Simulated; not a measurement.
Q: The mean radii <r> (bohr) of the occupied orbitals of an atom or ion are listed with their occupations. Method: scalar-relativistic Kohn-Sham, BLYP, spin-unpolarised, spherical densities, point nucleus; computed with a radial shooting solver on a logarithmic mesh with Libxc functionals.

orbital  occ.      <r>
1s          2  0.01479
2s          2  0.06218
2p          6  0.05719
3s          2   0.1604
3p          6   0.1635
3d         10   0.1484
4s          2   0.3501
4p          6   0.3751
4d         10   0.3914
4f         14   0.3971
5s          2   0.7492
5p          6   0.8468
5d         10    1.030
6s          2    1.707
6p          4    2.080

Name the element and its charge.

A: Z = 87, francium, charge +3: Fr3+ in [Hg] 6p4. The 1s radius gives Z: for a bare nucleus <r> = (2 gamma + 1)/(2Z) with gamma = sqrt(1 - (Z/c)^2), 0.01463 bohr for Z = 87, and screening makes it slightly larger (0.01479 here). The occupations add up to 84, and the charge is Z minus that.

Run time: the calculation behind this took 0.19 s of wall time on one thread (processor not recorded).
